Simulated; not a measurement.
Neutral americium, configuration [Rn] 5f7 7s2 (the NIST ground configuration).

Method: Dirac Kohn-Sham, PBE, spin-unpolarised, spherical densities, finite nucleus; open shells are shared between the two j in proportion to 2j + 1; Fermi nuclear charge, rms radius 5.9048 fm; computed with a radial shooting solver on a logarithmic mesh with Libxc functionals.

Energy parts (Ry):
total: -60992.0851
kinetic: 75919.1140
electron-nucleus: -158553.9980
Hartree: 22659.1025
exchange-correlation: -1016.3037

Orbitals (lengths in bohr, moments of r in powers of bohr; r(max) is where P^2 peaks; r(90%) holds 90 % of the orbital's charge):
| orbital | occ. | eigenvalue (Ry) | r(max) | r(90%) |
|---|---|---|---|---|
| 1s1/2 | 2 | -9193.005 | 0.007664 | 0.0242 |
| 2s1/2 | 2 | -1738.131 | 0.04622 | 0.0853 |
| 2p1/2 | 2 | -1680.022 | 0.03266 | 0.0737 |
| 2p3/2 | 4 | -1349.712 | 0.04199 | 0.0878 |
| 3s1/2 | 2 | -443.2217 | 0.1307 | 0.207 |
| 3p1/2 | 2 | -416.2613 | 0.1206 | 0.199 |
| 3p3/2 | 4 | -339.5143 | 0.1391 | 0.226 |
| 3d3/2 | 4 | -296.4963 | 0.1067 | 0.201 |
| 3d5/2 | 6 | -281.2061 | 0.1115 | 0.209 |
| 4s1/2 | 2 | -114.9558 | 0.2903 | 0.435 |
| 4p1/2 | 2 | -102.5871 | 0.2858 | 0.437 |
| 4p3/2 | 4 | -82.25496 | 0.3212 | 0.489 |
| 4d3/2 | 4 | -62.49651 | 0.3084 | 0.495 |
| 4d5/2 | 6 | -58.79574 | 0.3184 | 0.510 |
| 4f5/2 | 6 | -32.79027 | 0.2688 | 0.512 |
| 4f7/2 | 8 | -31.79928 | 0.2732 | 0.519 |
| 5s1/2 | 2 | -25.77499 | 0.5981 | 0.885 |
| 5p1/2 | 2 | -20.83865 | 0.6131 | 0.924 |
| 5p3/2 | 4 | -15.84195 | 0.6854 | 1.04 |
| 5d3/2 | 4 | -8.58026 | 0.7345 | 1.18 |
| 5d5/2 | 6 | -7.83599 | 0.7578 | 1.22 |
| 5f5/2 | 3 | -0.22908 | 0.9482 | 2.20 |
| 5f7/2 | 4 | -0.14436 | 0.9684 | 2.34 |
| 6s1/2 | 2 | -3.70650 | 1.268 | 1.98 |
| 6p1/2 | 2 | -2.27642 | 1.382 | 2.25 |
| 6p3/2 | 4 | -1.49920 | 1.589 | 2.66 |
| 7s1/2 | 2 | -0.28578 | 3.442 | 6.04 |

The highest occupied level is 5f7/2 at -1.964 eV. For comparison, the ionisation energy in NIST's Atomic Spectra Database is 5.974 eV (measured). In exact Kohn-Sham theory the highest level is minus the ionisation energy, but local and semilocal functionals leave it too shallow, through self-interaction and a potential that decays too fast; potentials with the right tail come closer. The density falls to 0.001 e/bohr^3 at r = 5.20 bohr.

Beside tabulated values, note that spin-unpolarised runs miss the spin-polarisation part of the exchange energy of open shells.

Time and hardware: the run behind this took 0.22 s of wall time on one thread (processor not recorded).
